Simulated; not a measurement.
A set of 12 reactions (redistribution), with CCSD(T)/CBS values in kJ/mol:

```tsv
reaction	ΔE
`O[SiH2][AsH2]` + `C[SiH2]/C=C/[SiH3]` → `C[SiH2][SiH2][AsH2]` + `O/C=C/[SiH3]`	127.2
`[NH]=[W](=[NH])([OH])[F]` + `C[N]=[Mo](=[O])([OH])[Cl]` → `[NH]=[W](=[NH])([OH])[Cl]` + `C[N]=[Mo](=[O])([OH])[F]`	-0.1
`BB[SiH3]` + `C=C[Si](F)(F)Cl` → `BBC=C` + `F[Si](F)([SiH3])Cl`	-5.4
`C[BH][AlH][AlH2]` + `CC[Si](F)(F)F` → `CB[Si](F)(F)F` + `C[CH2][AlH][AlH2]`	14.0
`F[SiH2]S[SiH](F)F` + `F[SiH](F)[NH][GeH3]` → `F[SiH2]N[SiH](F)F` + `F[SiH](F)[S][GeH3]`	-50.7
`C[Si](C)(C)O` + `B/C=C/[SiH3]` → `B[Si](C)(C)C` + `O/C=C/[SiH3]`	203.5
`O[SiH2]S[SiH3]` + `O[CH](Cl)[GeH3]` → `OC([SiH3])Cl` + `O[SiH2][S][GeH3]`	6.6
`C[O][In]([F])[F]` + `[OH][Ti]([F])([SH])[Cl]` → `[OH][In]([F])[F]` + `C[O][Ti]([F])([SH])[Cl]`	-31.8
`C#[C][Zr]([Cl])([Cl])[Cl]` + `[F][InH][Cl]` → `[F][Zr]([Cl])([Cl])[Cl]` + `C#[C][InH][Cl]`	-111.6
`CC[N](C)[Hf]([OH])([OH])[F]` + `[Cl][Al]([Cl])[Cl]` → `[OH][Hf]([OH])([F])[Cl]` + `CC[N](C)[Al]([Cl])[Cl]`	-42.8
`[SeH][SiH2][SeH]` + `[NH2][GaH][CH2]Cl` → `Cl[CH2][GaH][SeH]` + `N[SiH2][SeH]`	-50.8
`[F][Ti]([SH])([Cl])[Cl]` + `CC1=CC(C(F)(F)F)=[O+][Ti-]([OH])([F])([Cl])[O]1` → `CC1=CC(C(F)(F)F)=[O+][Ti-]([F])([Cl])([Cl])[O]1` + `[OH][Ti]([F])([SH])[Cl]`	6.8
```

Isolated molecules relaxed with PBE0-D4/def2-TZVP; ΔE leaves out vibrations. CCSD(T)/CBS is the MP2 limit (def2-TZVPP, def2-QZVPP) plus CCSD(T) − MP2 in def2-TZVPP, frozen cores. This one scheme is used for every species. Double bonds are as drawn, so ΔE can hold a change between cis and trans. Functionals use def2-TZVPP. B3LYP here is the variant with VWN-RPA as its local correlation; programs differ in this. Elements past krypton have def2 core potentials. For As, Ga, Ge, Hf, In, Mo, Se, Ti, W, Zr outer-core shells are correlated without core-valence functions, which leaves a few kJ/mol of doubt a bond. Scalar relativity is left out up to krypton. Each species was taken in one conformer, which may not be the lowest.

Give the mean, mean absolute and largest difference (level minus CCSD(T)/CBS, kJ/mol) for: PBE-D4, r2SCAN-D4, B3LYP-D4, ωB97X-V, ωB97M-V, r2SCAN, B3LYP, HF/def2-TZVPP, MP2/def2-TZVPP, SCS-MP2/def2-TZVPP, HF/def2-QZVPP, HF/CBS(def2), MP2/CBS(def2), CCSD/CBS(def2). (Best estimate.)

Computed: 
```tsv
level	mean	mean absolute	largest
PBE-D4	-5.7	6.9	-36.9
r2SCAN-D4	-2.9	4.5	-19.2
B3LYP-D4	-3.2	3.7	-10.8
ωB97X-V	-4.0	4.8	-13.1
ωB97M-V	-2.3	3.3	-8.0
r2SCAN	-2.9	4.6	-19.0
B3LYP	-3.5	3.8	-9.1
HF/def2-TZVPP	-2.7	6.5	-15.9
MP2/def2-TZVPP	0.3	2.8	-5.8
SCS-MP2/def2-TZVPP	0.1	2.6	7.2
HF/def2-QZVPP	-2.4	6.8	-15.3
HF/CBS(def2)	-2.4	6.9	-15.2
MP2/CBS(def2)	1.6	3.1	9.4
CCSD/CBS(def2)	0.1	1.3	3.5
```

The largest T1 diagnostic in the set is 0.026, for `[F][Ti]([SH])([Cl])[Cl]` (customary mark 0.02).

CCSD(T)/CBS is a level of theory with its own doubt, and the functionals carry their triple-zeta basis error, so these figures describe this set and don't rank the functionals.

Wall-clock times of runs on species here (4 to 19 atoms): PBE-D4/def2-TZVPP single point (46 runs), 0.5 to 15 s each on 2 to 11 threads, plus one NVIDIA H100 GPU for 5 of the runs; B3LYP-D4/def2-TZVPP single point (46 runs), 0.8 to 15 s each on 2 to 11 threads, plus one NVIDIA H100 GPU for 5 of the runs; wB97X-V/def2-TZVPP single point (46 runs), 1.3 to 19 s each on 2 to 11 threads, plus one NVIDIA H100 GPU for 5 of the runs; MP2/def2-QZVPP single point (44 runs), 3.3 to 47 s each on 2 to 11 threads, plus one NVIDIA H100 GPU for 7 of the runs; PBE0-D4/def2-TZVP relaxation (46 runs), 2.1 s to 2.4 min each on 2 to 11 threads, plus one NVIDIA H100 GPU for 7 of the runs; PBE0-D4/def2-TZVP vibrational analysis (34 runs), 11 s to 5.3 min each on 2 to 8 threads, plus one NVIDIA H100 GPU for one of the runs. They ran on various AMD EPYC, Arm Neoverse and Intel Xeon processors (where recorded). Some hosts and some GPUs were shared, so the times are rough. The program was a development build.
